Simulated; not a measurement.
At-, 86 electrons, occupied as [Rn].

Method: scalar-relativistic Kohn-Sham, LDA (Slater exchange, VWN5 correlation), spin-polarised, spherical densities, finite nucleus; Fermi nuclear charge, rms radius 5.5391 fm; hard spherical wall at 2 bohr; computed with a radial shooting solver on a logarithmic mesh with Libxc functionals.

Energy parts (Ry):
total: -45639.5747
kinetic: 52360.8486
electron-nucleus: -115231.9840
Hartree: 18042.8158
exchange-correlation: -811.2551

Orbitals (lengths in bohr, moments of r in powers of bohr; r(90%) holds 90 % of the orbital's charge):
orbital  occ.  eigenvalue (Ry)  r(90%)      <r^2>
1s          2        -7031.295  0.0281  0.0003257
2s          2        -1268.211   0.100   0.004917
2p          6        -1078.299  0.0961   0.004240
3s          2        -303.4735   0.244    0.03158
3p          6        -249.5787   0.252    0.03299
3d         10        -196.8686   0.237    0.02736
4s          2        -65.63262   0.522     0.1497
4p          6        -48.00924   0.564     0.1726
4d         10        -28.33299   0.608     0.1927
4f         14         -6.80096   0.671     0.2150
5s          2         -7.10125    1.16     0.7319
5p          6         -2.25567    1.31     0.9353
5d         10          3.28296    1.49      1.234
5f          0          8.93154    1.61      1.561
6s          2          6.80602    1.68      1.754
6p          6          9.74629    1.70      1.753
6d          0         14.23195    1.72      1.663
7s          0         23.60743    1.77      1.671

The highest occupied level is 6p at 132.61 eV. The configuration is held as typed, so some empty levels lie below it. The pressure on the wall is 37900 GPa.

The calculation behind this took 0.35 s (wall time) on one thread (processor not recorded).
